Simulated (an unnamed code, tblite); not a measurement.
Forces on TcO3(CH3) (CH₃O₃Tc) at its B3LYP-D4/def2-SVP geometry. Total charge 0; singlet.

In the def2 sets Tc takes a core potential; there is no spin–orbit coupling. The xTB rows come from tblite. The restricted singlet is unstable towards broken spin symmetry in Hartree–Fock (as tested in another run); at PBE0-D4/def2-TZVP this wasn't settled.

GFN1-xTB (tblite), largest force 3.07 eV/Å:

```xyz
8
positions Å, forces eV/Å
Tc   -0.914    0.192   -0.358   -2.804    0.588   -1.098
O    -1.948   -0.821    0.490    1.687    1.174   -0.897
O    -1.183    1.818   -0.049    0.736   -2.107   -0.226
O    -0.837   -0.165   -1.995    0.306    0.360    2.193
C     0.984   -0.206    0.386    0.147   -0.031    0.057
H     0.981   -0.004    1.467    0.080   -0.081   -0.321
H     1.701    0.450   -0.129   -0.154   -0.230    0.197
H     1.217   -1.264    0.190    0.002    0.327    0.095
```

GFN2-xTB (tblite), largest force 3.49 eV/Å:

```
Tc -3.192 0.670 -1.250
O 1.370 0.765 -0.537
O 0.715 -1.495 -0.074
O 0.419 0.204 1.592
C 0.095 -0.020 0.037
H 0.297 -0.124 -0.221
H 0.073 -0.267 0.275
H 0.223 0.267 0.178
```

PBE0-D4/def2-TZVP (unnamed code), largest force 0.70 eV/Å:

```
Tc -0.220 0.046 -0.086
O 0.424 0.430 -0.364
O 0.100 -0.685 -0.135
O -0.045 0.154 0.686
C 0.036 -0.008 0.014
H -0.011 -0.051 -0.299
H -0.207 -0.177 0.134
H -0.076 0.290 0.050
```

Wall-clock times with 8 atoms in the input: PBE0-D4/def2-TZVP single point in the unnamed code, 2.6 s on 4 threads, on Arm Neoverse V2. The hosts were shared, and the unnamed code was a development build.
